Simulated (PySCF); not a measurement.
PySCF input for Ge(H)2(F)(Me) (CH5FGe), SMILES [CH3][GeH2][F], r2SCAN/def2-TZVPD. Coordinates come from a r2SCAN-D4/def2-SVP optimisation.

```python
import numpy as np
from pyscf import gto, scf, dft, lo
from pyscf.data import radii
from pyscf.prop.polarizability import rks as pol

mol = gto.M(
    atom='''
    Ge   -0.35038241    0.09660411    0.00000000
    C     0.54211083   -1.62234289   -0.00000000
    F     0.90661209    1.31498063   -0.00000000
    H    -1.17614046    0.34348756   -1.27251691
    H    -1.17614046    0.34348756    1.27251691
    H     1.17477804   -1.72047702    0.89427893
    H    -0.19721194   -2.43812099    0.00000001
    H     1.17477804   -1.72047702   -0.89427892
    ''',
    basis='def2-TZVPD',
    charge=0,
    spin=0,
    symmetry=True,
    max_memory=1600,
    verbose=4,
)
mf = dft.RKS(mol, xc='r2scan').density_fit(auxbasis='def2-universal-jkfit')
mf.grids.level = 4
mf.conv_tol = 1e-10
mf.max_cycle = 100
mf.kernel()
mf.analyze()

# [left out here: the lines that compute and print the populations, bond orders and multipoles]
```

It prints:

```
PySCF version 2.14.0

[INPUT] verbose = 4
[INPUT] num. atoms = 8
[INPUT] num. electrons = 52
[INPUT] charge = 0
[INPUT] spin (= nelec alpha-beta = 2S) = 0
[INPUT] symmetry True subgroup None
[INPUT] Mole.unit = angstrom
[INPUT] Symbol           X                Y                Z      unit          X                Y                Z       unit  Magmom
[INPUT]  1 Ge    -0.350382410000   0.096604110000   0.000000000000 AA   -0.662126793765   0.182555310407   0.000000000000 Bohr   0.0
[INPUT]  2 C      0.542110830000  -1.622342890000   0.000000000000 AA    1.024440997861  -3.065783742235   0.000000000000 Bohr   0.0
[INPUT]  3 F      0.906612090000   1.314980630000   0.000000000000 AA    1.713248551320   2.484953249808   0.000000000000 Bohr   0.0
[INPUT]  4 H     -1.176140460000   0.343487560000  -1.272516910000 AA   -2.222583353420   0.649097415595  -2.404708448778 Bohr   0.0
[INPUT]  5 H     -1.176140460000   0.343487560000   1.272516910000 AA   -2.222583353420   0.649097415595   2.404708448778 Bohr   0.0
[INPUT]  6 H      1.174778040000  -1.720477020000   0.894278930000 AA    2.220008752753  -3.251230371408   1.689942256669 Bohr   0.0
[INPUT]  7 H     -0.197211940000  -2.438120990000   0.000000010000 AA   -0.372676555094  -4.607380929653   0.000000018897 Bohr   0.0
[INPUT]  8 H      1.174778040000  -1.720477020000  -0.894278920000 AA    2.220008752753  -3.251230371408  -1.689942237772 Bohr   0.0

nuclear repulsion = 211.960136698043
point group symmetry = Cs
symmetry origin: [-3.99749756e-09 -2.18045324e-09  7.26817743e-10]
symmetry axis x: [ 1.00000000e+00 -1.49127155e-09  7.07508195e-10]
symmetry axis y: [-1.49127155e-09 -1.00000000e+00  1.06861988e-09]
symmetry axis z: [-7.07508193e-10  1.06861993e-09  1.00000000e+00]
num. orbitals of irrep A' = 113
num. orbitals of irrep A" = 63
number of shells = 70
number of NR pGTOs = 268
number of NR cGTOs = 176
basis = def2-TZVPD
ecp = {}


******** <class 'pyscf.df.df_jk.DFSymAdaptedRKS'> ********
method = DFSymAdaptedRKS
[...]
MO #122 (A" #43), energy= 2.33220393274761 occ= 0
MO #123 (A' #80), energy= 2.35027063797432 occ= 0
MO #124 (A" #44), energy= 2.36575345754089 occ= 0
MO #125 (A' #81), energy= 2.44767399469348 occ= 0
MO #126 (A" #45), energy= 2.46428755120769 occ= 0
MO #127 (A' #82), energy= 2.49271734096994 occ= 0
MO #128 (A' #83), energy= 2.52725393160052 occ= 0
MO #129 (A" #46), energy= 2.5283617859567 occ= 0
MO #130 (A" #47), energy= 2.58495351900539 occ= 0
MO #131 (A' #84), energy= 2.60961242225748 occ= 0
MO #132 (A' #85), energy= 2.70972692946443 occ= 0
MO #133 (A" #48), energy= 2.73283408787565 occ= 0
MO #134 (A' #86), energy= 2.74836634437296 occ= 0
MO #135 (A' #87), energy= 2.78860406302626 occ= 0
MO #136 (A" #49), energy= 2.89758345580229 occ= 0
MO #137 (A' #88), energy= 2.91167496308353 occ= 0
MO #138 (A" #50), energy= 2.93517323436815 occ= 0
MO #139 (A' #89), energy= 2.95180371511068 occ= 0
MO #140 (A' #90), energy= 2.99733219331212 occ= 0
MO #141 (A' #91), energy= 3.10208594359043 occ= 0
MO #142 (A" #51), energy= 3.14581123496935 occ= 0
MO #143 (A' #92), energy= 3.22583529684002 occ= 0
MO #144 (A" #52), energy= 3.23523349799678 occ= 0
MO #145 (A' #93), energy= 3.40206116260791 occ= 0
MO #146 (A" #53), energy= 3.41176441215357 occ= 0
MO #147 (A' #94), energy= 3.42626730224732 occ= 0
MO #148 (A" #54), energy= 3.44946738886288 occ= 0
MO #149 (A" #55), energy= 3.53550836527245 occ= 0
MO #150 (A' #95), energy= 3.61891993429982 occ= 0
MO #151 (A" #56), energy= 3.73036430260102 occ= 0
MO #152 (A' #96), energy= 3.7317458343224 occ= 0
MO #153 (A' #97), energy= 3.76374526754135 occ= 0
MO #154 (A' #98), energy= 3.87016556078181 occ= 0
MO #155 (A' #99), energy= 4.24060440577809 occ= 0
MO #156 (A" #57), energy= 4.40469572113335 occ= 0
MO #157 (A' #100), energy= 4.42827548176477 occ= 0
MO #158 (A" #58), energy= 4.44253029572037 occ= 0
MO #159 (A' #101), energy= 4.594800089317 occ= 0
MO #160 (A' #102), energy= 4.77129542865239 occ= 0
MO #161 (A' #103), energy= 5.14157027228939 occ= 0
MO #162 (A' #104), energy= 6.03505116903125 occ= 0
MO #163 (A" #59), energy= 7.00522225737702 occ= 0
MO #164 (A' #105), energy= 7.00687649701824 occ= 0
MO #165 (A" #60), energy= 7.01517640686215 occ= 0
MO #166 (A' #106), energy= 7.02187289179149 occ= 0
MO #167 (A" #61), energy= 7.13482754763837 occ= 0
MO #168 (A' #107), energy= 7.14483502709327 occ= 0
MO #169 (A' #108), energy= 7.2355620369572 occ= 0
MO #170 (A" #62), energy= 8.59410260827933 occ= 0
MO #171 (A' #109), energy= 8.59905972519872 occ= 0
MO #172 (A" #63), energy= 8.69984260634683 occ= 0
MO #173 (A' #110), energy= 8.71761221061433 occ= 0
MO #174 (A' #111), energy= 9.11666709381313 occ= 0
MO #175 (A' #112), energy= 22.3349821388867 occ= 0
MO #176 (A' #113), energy= 57.1721363941232 occ= 0
 ** Mulliken pop on meta-lowdin orthogonal AOs  **
 ** Mulliken pop  **
pop of  0 Ge 1s           1.99998
pop of  0 Ge 2s           1.99969
pop of  0 Ge 3s           1.99905
pop of  0 Ge 4s           1.10044
pop of  0 Ge 5s           0.00477
pop of  0 Ge 6s           0.00086
pop of  0 Ge 7s           0.00047
pop of  0 Ge 2px          1.99995
pop of  0 Ge 2py          1.99995
pop of  0 Ge 2pz          1.99995
pop of  0 Ge 3px          1.99982
pop of  0 Ge 3py          1.99981
pop of  0 Ge 3pz          1.99984
pop of  0 Ge 4px          0.59329
pop of  0 Ge 4py          0.55461
pop of  0 Ge 4pz          0.85201
pop of  0 Ge 5px          0.00876
pop of  0 Ge 5py          0.00798
pop of  0 Ge 5pz          0.00852
pop of  0 Ge 6px          0.00020
pop of  0 Ge 6py          0.00011
pop of  0 Ge 6pz          0.00025
pop of  0 Ge 3dxy         1.99884
pop of  0 Ge 3dyz         1.99923
pop of  0 Ge 3dz^2        1.99885
pop of  0 Ge 3dxz         1.99901
pop of  0 Ge 3dx2-y2      1.99936
pop of  0 Ge 4dxy         0.00290
pop of  0 Ge 4dyz         0.00223
pop of  0 Ge 4dz^2        0.00244
pop of  0 Ge 4dxz         0.00602
pop of  0 Ge 4dx2-y2      0.00487
pop of  0 Ge 5dxy         0.00046
pop of  0 Ge 5dyz         0.00104
pop of  0 Ge 5dz^2        0.00052
pop of  0 Ge 5dxz         0.00161
pop of  0 Ge 5dx2-y2      0.00177
pop of  0 Ge 6dxy         0.00055
pop of  0 Ge 6dyz         0.00043
pop of  0 Ge 6dz^2        0.00040
pop of  0 Ge 6dxz         0.00034
pop of  0 Ge 6dx2-y2      0.00033
pop of  0 Ge 7dxy         0.00016
pop of  0 Ge 7dyz         0.00023
pop of  0 Ge 7dz^2        0.00015
pop of  0 Ge 7dxz         0.00009
pop of  0 Ge 7dx2-y2      0.00028
pop of  0 Ge 4f-3         0.00083
pop of  0 Ge 4f-2         0.00055
pop of  0 Ge 4f-1         0.00021
pop of  0 Ge 4f+0         0.00037
pop of  0 Ge 4f+1         0.00102
pop of  0 Ge 4f+2         0.00005
pop of  0 Ge 4f+3         0.00087
pop of  1 C 1s            1.99990
pop of  1 C 2s            1.09192
pop of  1 C 3s            0.00175
pop of  1 C 4s            0.00217
pop of  1 C 5s            0.00013
pop of  1 C 6s            0.00026
pop of  1 C 2px           1.14871
pop of  1 C 2py           1.17095
pop of  1 C 2pz           1.14437
pop of  1 C 3px           0.00126
pop of  1 C 3py           0.00109
pop of  1 C 3pz           0.00114
pop of  1 C 4px           0.00030
pop of  1 C 4py           0.00048
pop of  1 C 4pz           0.00038
pop of  1 C 3dxy          0.00096
pop of  1 C 3dyz          0.00008
pop of  1 C 3dz^2         0.00089
pop of  1 C 3dxz          0.00082
pop of  1 C 3dx2-y2       0.00034
pop of  1 C 4dxy          0.00043
pop of  1 C 4dyz          0.00034
pop of  1 C 4dz^2         0.00016
pop of  1 C 4dxz          0.00060
pop of  1 C 4dx2-y2       0.00042
pop of  1 C 5dxy          0.00015
pop of  1 C 5dyz          0.00035
pop of  1 C 5dz^2         0.00009
pop of  1 C 5dxz          0.00015
pop of  1 C 5dx2-y2       0.00025
pop of  1 C 4f-3          0.00014
pop of  1 C 4f-2          0.00002
pop of  1 C 4f-1          0.00002
pop of  1 C 4f+0          0.00000
pop of  1 C 4f+1          0.00134
pop of  1 C 4f+2          0.00002
pop of  1 C 4f+3          0.00055
pop of  2 F 1s            1.99996
pop of  2 F 2s            1.87911
pop of  2 F 3s            0.00251
pop of  2 F 4s            0.00082
pop of  2 F 5s            0.00039
pop of  2 F 6s            0.00018
pop of  2 F 2px           1.82990
pop of  2 F 2py           1.84300
pop of  2 F 2pz           1.94808
pop of  2 F 3px           0.00241
pop of  2 F 3py           0.00235
pop of  2 F 3pz           0.00422
pop of  2 F 4px           0.00079
pop of  2 F 4py           0.00064
pop of  2 F 4pz           0.00082
pop of  2 F 5px           0.00051
pop of  2 F 5py           0.00041
pop of  2 F 5pz           0.00066
pop of  2 F 3dxy          0.00230
pop of  2 F 3dyz          0.00071
pop of  2 F 3dz^2         0.00079
pop of  2 F 3dxz          0.00067
pop of  2 F 3dx2-y2       0.00134
pop of  2 F 4dxy          0.00091
pop of  2 F 4dyz          0.00026
pop of  2 F 4dz^2         0.00034
pop of  2 F 4dxz          0.00018
pop of  2 F 4dx2-y2       0.00038
pop of  2 F 5dxy          0.00030
pop of  2 F 5dyz          0.00007
pop of  2 F 5dz^2         0.00011
pop of  2 F 5dxz          0.00002
pop of  2 F 5dx2-y2       0.00003
pop of  2 F 4f-3          0.00004
pop of  2 F 4f-2          0.00002
pop of  2 F 4f-1          0.00002
pop of  2 F 4f+0          0.00001
pop of  2 F 4f+1          0.00002
pop of  2 F 4f+2          0.00000
pop of  2 F 4f+3          0.00004
pop of  3 H 1s            1.06957
pop of  3 H 2s            0.00373
pop of  3 H 3s            0.00059
pop of  3 H 2px           0.00083
pop of  3 H 2py           0.00044
pop of  3 H 2pz           0.00171
pop of  3 H 3px           0.00085
pop of  3 H 3py           0.00070
pop of  3 H 3pz           0.00057
pop of  4 H 1s            1.06957
pop of  4 H 2s            0.00373
pop of  4 H 3s            0.00059
pop of  4 H 2px           0.00083
pop of  4 H 2py           0.00044
pop of  4 H 2pz           0.00171
pop of  4 H 3px           0.00085
pop of  4 H 3py           0.00070
pop of  4 H 3pz           0.00057
pop of  5 H 1s            0.85375
pop of  5 H 2s            0.00365
pop of  5 H 3s            0.00217
pop of  5 H 2px           0.00043
pop of  5 H 2py           0.00019
pop of  5 H 2pz           0.00051
pop of  5 H 3px           0.00037
pop of  5 H 3py           0.00068
pop of  5 H 3pz           0.00034
pop of  6 H 1s            0.85549
pop of  6 H 2s            0.00329
pop of  6 H 3s            0.00206
pop of  6 H 2px           0.00033
pop of  6 H 2py           0.00082
pop of  6 H 2pz           0.00008
pop of  6 H 3px           0.00046
pop of  6 H 3py           0.00027
pop of  6 H 3pz           0.00056
pop of  7 H 1s            0.85375
pop of  7 H 2s            0.00365
pop of  7 H 3s            0.00217
pop of  7 H 2px           0.00043
pop of  7 H 2py           0.00019
pop of  7 H 2pz           0.00051
pop of  7 H 3px           0.00037
pop of  7 H 3py           0.00068
pop of  7 H 3pz           0.00034
 [note: PySCF takes these on meta-Lowdin orbitals]
 ** Mulliken atomic charges  **
charge of    0Ge =      0.84371
charge of    1C =     -0.57292
charge of    2F =     -0.52532
charge of    3H =     -0.07898
charge of    4H =     -0.07898
charge of    5H =      0.13793
charge of    6H =      0.13664
charge of    7H =      0.13793
Dipole moment(X, Y, Z, Debye): -1.12138, -2.18947,  0.00000
Mulliken charges [ 0.4764 -0.7828 -0.4159 -0.0043 -0.0043  0.231   0.269   0.231 ] spin [0. 0. 0. 0. 0. 0. 0. 0.]
lowdin charges [ 0.7751 -0.3034 -0.3883 -0.0719 -0.0719  0.0213  0.0178  0.0213] spin [0. 0. 0. 0. 0. 0. 0. 0.]
meta_lowdin charges [ 0.8437 -0.5729 -0.5253 -0.079  -0.079   0.1379  0.1366  0.1379] spin [0. 0. 0. 0. 0. 0. 0. 0.]
IAO charges [ 0.969  -0.7129 -0.5421 -0.1078 -0.1078  0.168   0.1657  0.168 ] spin [0. 0. 0. 0. 0. 0. 0. 0.]
bond order Ge1-C2: Mayer 0.864, Wiberg (Lowdin) 1.101
bond order Ge1-F3: Mayer 0.791, Wiberg (Lowdin) 1.600
bond order C2-F3: Mayer 0.039, Wiberg (Lowdin) 0.190
bond order Ge1-H4: Mayer 0.921, Wiberg (Lowdin) 0.848
bond order C2-H4: Mayer 0.029, Wiberg (Lowdin) 0.147
bond order F3-H4: Mayer 0.019, Wiberg (Lowdin) 0.142
bond order Ge1-H5: Mayer 0.921, Wiberg (Lowdin) 0.848
bond order C2-H5: Mayer 0.029, Wiberg (Lowdin) 0.147
bond order F3-H5: Mayer 0.019, Wiberg (Lowdin) 0.142
bond order H4-H5: Mayer 0.023, Wiberg (Lowdin) 0.114
bond order Ge1-H6: Mayer 0.032, Wiberg (Lowdin) 0.151
bond order C2-H6: Mayer 0.933, Wiberg (Lowdin) 0.963
bond order Ge1-H7: Mayer -0.003, Wiberg (Lowdin) 0.147
bond order C2-H7: Mayer 0.933, Wiberg (Lowdin) 0.966
bond order H6-H7: Mayer 0.036, Wiberg (Lowdin) 0.129
bond order Ge1-H8: Mayer 0.032, Wiberg (Lowdin) 0.151
bond order C2-H8: Mayer 0.933, Wiberg (Lowdin) 0.963
bond order H6-H8: Mayer 0.033, Wiberg (Lowdin) 0.127
bond order H7-H8: Mayer 0.036, Wiberg (Lowdin) 0.129
dipole / D [-1.1214 -2.1895  0.    ] traceless quadrupole (Buckingham) / D A [[-0.3037 -2.9381  0.    ]
 [-2.9381 -1.073  -0.    ]
 [ 0.     -0.      1.3767]]
ESP charges [ 0.672  -0.6688 -0.35   -0.1051 -0.1051  0.1941  0.1686  0.1941]
Isotropic polarizability 44.8481818639
Polarizability anisotropy 4.57461662245
 [note: in bohr^3; PySCF forms this from the diagonal elements only. In these axes the tensor also has xy = -4.08, so the true, rotation-invariant anisotropy is considerably larger]
```

The run converged.
